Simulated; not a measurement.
Question: These are the eigenvalues of the occupied orbitals of an atom or ion with whole-number occupations (eV). Method: scalar-relativistic Kohn-Sham, LDA (Slater exchange, Perdew-Wang correlation), spin-polarised, spherical densities, finite nucleus; Fermi nuclear charge, rms radius of each element as measured or else 0.836 A^(1/3) + 0.57 fm; computed with a radial shooting solver on a logarithmic mesh with Libxc functionals.

| orbital | eigenvalue |
|---|---|
| 1s down | -135402.6 |
| 1s up | -135402.6 |
| 2s up | -25964.30 |
| 2s down | -25964.26 |
| 2p up | -21077.61 |
| 2p down | -21077.58 |
| 3s up | -6696.621 |
| 3s down | -6696.125 |
| 3p up | -5359.727 |
| 3p down | -5359.209 |
| 3d up | -4306.985 |
| 3d down | -4306.562 |
| 4s up | -1776.567 |
| 4s down | -1776.201 |
| 4p up | -1340.801 |
| 4p down | -1340.460 |
| 4d up | -940.3797 |
| 4d down | -940.0044 |
| 4f up | -530.0086 |
| 4f down | -529.4870 |
| 5s up | -416.4737 |
| 5s down | -414.9052 |
| 5p up | -277.3256 |
| 5p down | -275.3895 |
| 5d up | -141.7613 |
| 5d down | -139.5453 |
| 6s up | -71.6854 |
| 6s down | -69.7223 |
| 6p up | -39.3840 |
| 6p down | -37.9700 |
| 5f up | -19.5025 |
| 5f down | -17.4174 |

Which element is it, and in what charge state? The configuration may be excited. Open shells, if any, are filled with parallel spins first.

Answer: Z = 98, californium, charge +2: Cf2+ in [Rn] 5f10. The list shows which subshells hold electrons but not how many an open one holds; the 1s level, -4976 hartree, gives Z - s = 99.8 by -(Z - s)^2/2, which with screening and relativity narrows Z to a few neighbours, and the depths of the outer levels then fix element, charge and occupations together.

Time and hardware: the calculation behind this took 0.38 s of wall time on one thread (processor not recorded).
